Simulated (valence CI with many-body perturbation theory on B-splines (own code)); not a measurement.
# Bk⁸³⁺: fill in the table

Computed by relativistic CI+MBPT: four valence electrons over a frozen Dirac-Fock core [Ne], radial functions for each j: 11 s, 11 p, 10 d, 8 f, 5 g, 2 h, with the one-electron correlation potential Σ1 (screened to all orders), the two-electron term Σ2, the three-electron term Σ3, Breit, model QED; selected single and double excitations, second order for the rest, scaled by the run's own slope (own B-spline code, finite nucleus).

The last digits are not significant, and no measured levels were compared; by estimate large intervals hold to a few tenths of a per cent, small ones and those within an open d or f shell to about a per cent. Among the levels kept, up to 590 cm⁻¹ of a level comes from second order outside the variational space, and about a tenth of that is noise between levels of different J, which matters for small intervals.

```tsv
Level	E (eV)
(3s^2 3p1/2^2) J=0	0.0
(3s^2 3p1/2 3p3/2) J=1	?
(3s^2 3p1/2 3p3/2) J=2	1367.0
(3s 3p1/2^2 3p3/2) J=2	1624.0
(3s 3p1/2^2 3p3/2) J=1	1655.7
(3s^2 3p1/2 3d3/2) J=2	?
(3s^2 3p1/2 3d3/2) J=1	?
(3s 3p1/2^2 3d3/2) J=1	1941.3
(3s 3p1/2^2 3d3/2) J=2	1952.5
(3s^2 3p1/2 3d5/2) J=2	?
(3s^2 3p1/2 3d5/2) J=3	1980.6
(3s 3p1/2^2 3d5/2) J=3	?
(3s 3p1/2^2 3d5/2) J=2	2267.3
(3s^2 3p3/2^2) J=2	2733.8
(3s^2 3p3/2^2) J=0	2762.4
(3s 3p1/2 3p3/2^2) J=2 [a]	2961.8
(3s 3p1/2 3p3/2^2) J=3	2990.0
(3s 3p1/2 3p3/2^2) J=0	3001.2
(3s 3p1/2 3p3/2^2) J=2 [b]	3018.9
(3s 3p1/2 3p3/2^2) J=1 [a]	?
```

Levels are named by their leading jj configuration (3d3/2^4 stands for four electrons in 3d with j = 3/2), which in mixed levels can hold well under half, so a name can repeat and another be missing. Letters in brackets count levels of one name in rising energy.

The levels stand in rising order. What does the calculation give for the missing energies?

(3s^2 3p1/2 3p3/2) J=1 1355.0; (3s^2 3p1/2 3d3/2) J=2 1665.4; (3s^2 3p1/2 3d3/2) J=1 1738.6; (3s^2 3p1/2 3d5/2) J=2 1977.1; (3s 3p1/2^2 3d5/2) J=3 2246.6; (3s 3p1/2 3p3/2^2) J=1 [a] 3023.3.

Timing: the run behind this took 1.7 min of wall time on one thread of Arm Neoverse V2. The host was shared, so the time is rough.
